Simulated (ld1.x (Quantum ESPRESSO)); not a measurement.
**How hard is this neptunium (Np) RRKJ potential?**

```json
{
 "Element": "Np (Z = 93)",
 "Generator": "ld1.x (Quantum ESPRESSO) 7.5",
 "Type": "norm-conserving RRKJ (Kleinman–Bylander form)",
 "Functional": "LDA (PZ)",
 "Relativity": "scalar-relativistic",
 "Frozen core": "[Xe] 4f14 5d10",
 "Valence charge": "15",
 "Reference configuration": "5f3.5 6s2 6p6 6d1.5 7s2 7p0",
 "Partial waves": "6p (bound): rc 2.05 bohr; 6d (bound): rc 3.10 bohr; 5f (bound): rc 1.25 bohr; 6s (bound): rc 1.60 bohr",
 "Local potential": "the s channel",
 "Core correction": "a·sin(br)/r model core inside 0.85 bohr"
}
```

Occupied shells without a wave of their own: 7s. They enter only through the test configuration that unscreens the potential, and ld1.x also counts them in the model core charge.

The pseudo-atom Hamiltonian at the reference potential is diagonalised in spherical Bessel functions j_l(qr) that vanish at 20 bohr, with q² up to the cutoff. All-electron valence levels (Ry): 6p -1.8527, 7p -0.0928, 6d -0.2073, 5f -0.4404, 6s -3.7949, 7s -0.3438.

Q: How do the lowest levels (Ry) of each channel move with the cutoff, and are there ghosts?

A:

| cutoff (Ry) | p #1 | p #2 | d #1 | d #2 | f #1 | f #2 | s #1 | s #2 | s #3 | Σ f·Δε (mRy) |
| --- | --- | --- | --- | --- | --- | --- | --- | --- | --- | --- |
| 8 | -1.6321 | -0.0774 | -0.2025 | 0.0526 | 0.0986 | 0.2024 | -3.1671 | -0.2619 | 0.0128 | 4652.1 |
| 18 | -1.7734 | -0.0864 | -0.2073 | 0.0522 | 0.0985 | 0.2004 | -3.7258 | -0.3386 | 0.0016 | 2525.5 |
| 35 | -1.8524 | -0.0934 | -0.2073 | 0.0522 | 0.0980 | 0.1925 | -3.7603 | -0.3462 | 0.0004 | 1965.5 |
| 60 | -1.8527 | -0.0935 | -0.2073 | 0.0522 | -0.1703 | 0.0994 | -3.7929 | -0.3506 | -0.0001 | 950.6 |
| 100 | -1.8528 | -0.0935 | -0.2073 | 0.0522 | -0.4376 | 0.0991 | -3.7947 | -0.3508 | -0.0002 | 10.5 |
| 160 | -1.8528 | -0.0935 | -0.2073 | 0.0522 | -0.4405 | 0.0991 | -3.7949 | -0.3508 | -0.0002 | 0.2 |
| 400 | -1.8528 | -0.0935 | -0.2073 | 0.0522 | -0.4405 | 0.0991 | -3.7949 | -0.3508 | -0.0002 | 0.0 |

Result: no extra level below or beside the all-electron valence levels (p, d, f, s tested); 10 mRy is reached at 110 Ry and 1 mRy at 120 Ry.

ld1.x takes every shell without a wave as core, so the model core holds the 7s electrons as well and exchange and correlation see them twice. This cancels in the reference configuration, but the file is broken for other ones, and its errors say nothing about a proper core correction. Its largest configuration-test error is -1674 meV.

The calculation behind this needed 3 s (wall time) on one thread (processor not recorded).
